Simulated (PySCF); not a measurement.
# Correlation energy of In- (indium, charge -1)

[Kr] 4d10 5s2 5p2, high-spin 3P determinant. Calculation: PySCF 2.14, in x2c-TZVPPall with one added diffuse shell each of s, p, d, f type (9s7p5d3f, 76 functions); scalar relativity by spin-free X2C-1e. Frozen: [Kr] 4d10; 4 electrons correlated.

| level | correlation energy (mhartree) |
| --- | --- |
| CCSD | -51.99 |
| (T) | -2.02 |
| CCSD(T) | -54.01 |

Diagnostics: T1 = 0.014, D1 = 0.0346, largest double amplitude 0.082.

Is a single reference adequate?

Mostly. T1 lies below 0.03, but a double amplitude of this size points to a near-degeneracy that CCSD handles and MP2 describes poorly.
